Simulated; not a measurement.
Results of a calculation; reference values are marked as such.
Po III, 82 electrons, occupied as [Hg] 6p1.5 5f0.5 (fractional occupations, a model configuration). Code: a radial shooting solver on a logarithmic mesh with Libxc functionals. Model: non-relativistic Kohn-Sham, exchange-only LDA, spin-unpolarised, spherical densities, point nucleus; relativity is left out, which matters for an element this heavy.

Local quantities along the radius. ELF = 1/(1 + alpha^2) is the electron localisation function; alpha = (tau - tau_W)/tau_unif compares the Pauli kinetic energy density with that of the uniform gas; -r V(r) is the screened charge that the Kohn-Sham potential presents (atomic units).

| r (bohr) | ELF | alpha | -r V(r) |
|---|---|---|---|
| 0.001575 | 0.999 | 0.02808 | 83.19 |
| 0.002168 | 0.999 | 0.03212 | 82.88 |
| 0.00301 | 0.998 | 0.03889 | 82.45 |
| 0.004145 | 0.997 | 0.05036 | 81.87 |
| 0.005709 | 0.995 | 0.07188 | 81.08 |
| 0.007925 | 0.986 | 0.1185 | 79.98 |
| 0.01091 | 0.951 | 0.2275 | 78.57 |
| 0.01503 | 0.794 | 0.5093 | 76.72 |
| 0.0207 | 0.450 | 1.105 | 74.34 |
| 0.02873 | 0.344 | 1.380 | 71.24 |
| 0.03957 | 0.579 | 0.8523 | 67.47 |
| 0.05449 | 0.711 | 0.6375 | 62.85 |
| 0.07564 | 0.497 | 1.006 | 57.23 |
| 0.1042 | 0.410 | 1.198 | 50.92 |
| 0.1434 | 0.671 | 0.7009 | 43.94 |
| 0.1991 | 0.486 | 1.029 | 36.37 |
| 0.2742 | 0.380 | 1.278 | 28.87 |
| 0.3777 | 0.721 | 0.6219 | 21.74 |
| 0.5243 | 0.483 | 1.035 | 15.67 |
| 0.722 | 0.344 | 1.381 | 11.08 |
| 0.9942 | 0.719 | 0.6256 | 7.574 |
| 1.38 | 0.478 | 1.045 | 5.153 |
| 1.901 | 0.283 | 1.591 | 3.796 |
| 2.618 | 0.444 | 1.119 | 3.071 |
| 3.634 | 0.090 | 3.180 | 2.634 |
| 5.004 | 0.004 | 16.51 | 2.388 |
| 6.891 | 0.001 | 29.66 | 2.274 |
| 9.566 | 0.000 | 73.88 | 2.167 |
| 13.17 | 0.000 | 431.0 | 2.069 |

On this mesh the ELF has minima near r = 0.024, 0.089, 0.23, 0.62, 1.9 bohr, which separate the shells, and maxima near 0.054 (0.71), 0.14 (0.67), 0.38 (0.72), 0.99 (0.72), 2.6 (0.44).

The calculation behind this took 0.15 s of wall time on one thread (processor not recorded).
